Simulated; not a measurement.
Hf23+, 49 electrons, occupied as [Kr] 4d10 4f2 5f1 (not the ground configuration). Calculated with a radial shooting solver on a logarithmic mesh with Libxc functionals: Dirac Kohn-Sham, BLYP, spin-unpolarised, spherical densities, finite nucleus; open shells fill j = l - 1/2 first; Fermi nuclear charge, rms radius 5.347 fm.

X-ray form factor f0, the Fourier transform of the density (f0(0) = 49):

| sin(theta)/lambda (1/angstrom) | f0 (electrons) |
|---|---|
| 0.05 | 48.869 |
| 0.1 | 48.480 |
| 0.15 | 47.848 |
| 0.2 | 46.994 |
| 0.25 | 45.944 |
| 0.3 | 44.731 |
| 0.4 | 41.940 |
| 0.5 | 38.861 |
| 0.6 | 35.697 |
| 0.8 | 29.684 |
| 1 | 24.663 |
| 1.25 | 20.136 |
| 1.5 | 17.224 |
| 2 | 13.656 |

The calculation behind this needed 0.17 s of wall time on one thread (processor not recorded).
